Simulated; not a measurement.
A search over several starts for the lowest SCF solution of C₂H₅CuS⁺, that is Cu(C2H4)(SH) with one electron fewer at the given spin, in a small basis.

```yaml
crystal:
  periodic: [false, false, false]
  atoms:
    - {symbol: Cu, position_ang: [0.150647, 0.042264, -0.843711]}
    - {symbol: C, position_ang: [0.338608, -0.596556, 1.096468]}
    - {symbol: C, position_ang: [-0.111347, 0.699183, 1.081674]}
    - {symbol: H, position_ang: [-0.354074, -1.439747, 1.191237]}
    - {symbol: H, position_ang: [1.402402, -0.829751, 1.213464]}
    - {symbol: H, position_ang: [0.577778, 1.544025, 1.186578]}
    - {symbol: H, position_ang: [-1.178297, 0.932915, 1.163961]}
    - {symbol: S, position_ang: [0.224120, 0.044502, -2.983052]}
    - {symbol: H, position_ang: [-1.049836, -0.396844, -3.106618]}
basis:
  gaussian: {orbitals: def2-SVP}
total_charge: 1
magnetization: {spin_polarized: true, initial_magnetization: 1}
hamiltonian: {xc: pbe0, dispersion: d4}
output: {orbitals: {seedname: orbitals}}
```

```sh
$ dft run in.yaml --threads 4 --pin off --events-out ev --progress --plain --max-ram 3916MiB
```

Shortened log:

```
Functional definition: PBE0
1058 factors; integrals over basis functions are off by at most 1.4e-3 eV
mean field evaluation 1: about -57582.7960 eV, gradient 6.6e1 eV
mean field evaluation 2: about -56899.1873 eV, gradient 3.5e2 eV
mean field evaluation 4: about -57584.6078 eV, gradient 5.6e1 eV
mean field evaluation 8: about -57599.7223 eV, gradient 2.0e-1 eV
mean field evaluation 16: about -57599.9291 eV, gradient 6.9e-4 eV
mean field -57599.92905689 eV, -2116.7583502067 hartree, gradient 1.7e-5 eV, S^2 0.754055; 2 other end points of the search recorded, 0 dependent functions left out
reference -57599.92910207 eV, -2116.7583518668 hartree; 31, 30 occupied and 71, 72 virtual orbitals, 1058 factors
Total energy: -57600.05945171 eV, -2116.7631421277 hartree
```

Hardware: 4 threads of Arm Neoverse V1 on a shared host. Wall time 3.1 s.
